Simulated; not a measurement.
Computed with an electronic-structure code on PBE0-D4/def2-TZVP structures; ΔE is electronic, products minus reactants. CCSD(T)/CBS adds triple-zeta CCSD(T) − MP2 to the extrapolated MP2 energy (def2 sets, frozen cores). This one scheme is used for every species. Functionals use def2-TZVPP. B3LYP here is the variant with VWN-RPA as its local correlation; programs differ in this. def2 core potentials past Kr. For Hf, Se outer-core shells are correlated without core-valence functions, which leaves a few kJ/mol of doubt a bond. Scalar relativity is left out up to krypton. One conformer a species, not always the lowest.

Reaction (substitution at a C–O bond): `C[O][Hf]([OH])([SeH])[O]C` + `O[SiH]` → `CO[SiH]` + `C[O][Hf]([OH])([OH])[SeH]`

| level | ΔE (kcal/mol) | difference from CCSD(T)/CBS |
| --- | --- | --- |
| revPBE-D4 | 0.2 | -0.5 |
| r2SCAN-D4 | 0.5 | -0.2 |
| B97M-V | 0.3 | -0.4 |
| B3LYP-D4 | 0.2 | -0.5 |
| BHLYP-D4 | 0.3 | -0.4 |
| CAM-B3LYP-D4 | 0.1 | -0.6 |
| ωB97M-V | 0.1 | -0.6 |
| B3LYP | 0.5 | -0.2 |
| BHLYP | 0.4 | -0.3 |
| LC-ωPBE | 0.3 | -0.4 |
| RPA@PBE/def2-TZVPP | 1.8 | 1.1 |
| HF/def2-TZVPP | 0.6 | -0.1 |
| MP2/def2-TZVPP | 1.3 | 0.6 |
| SCS-MP2/def2-TZVPP | 1.3 | 0.6 |
| HF/def2-QZVPP | 0.7 | 0.0 |
| SCS-MP2/def2-QZVPP | 1.0 | 0.3 |
| CCSD(T)/CBS | 0.7 | 0 |

Largest T1 diagnostic among the species: 0.016.

Leaving LDA and LC-ωPBE aside and taking each functional with its dispersion term where it has one, the values, not all of them listed here, spread over 0.8 kcal/mol, from BLYP-D4 to PBE-QIDH. LDA lies −0.8 kcal/mol from PBE without D4. At CCSD(T), def2-SVP lies +1.3 kcal/mol from the extrapolated value and def2-TZVPP +0.6 kcal/mol.

CCSD(T)/CBS has its own doubt, a few kJ/mol and more with outer-core shells, so smaller differences from it don't rank the levels.

Wall-clock times of runs on species here (4 to 15 atoms): revPBE-D4/def2-TZVPP single point (4 runs), 0.3 to 7.5 s each on 2 to 4 threads, plus one NVIDIA H100 GPU for one of the runs; PBE0-D4/def2-TZVP vibrational analysis (4 runs), 6 s to 2.3 min each on 2 to 4 threads, plus one NVIDIA H100 GPU for 2 of the runs. They ran on AMD EPYC 7R13 or Arm Neoverse V2 (where recorded). Some hosts and some GPUs were shared with other jobs. The program was a development build.
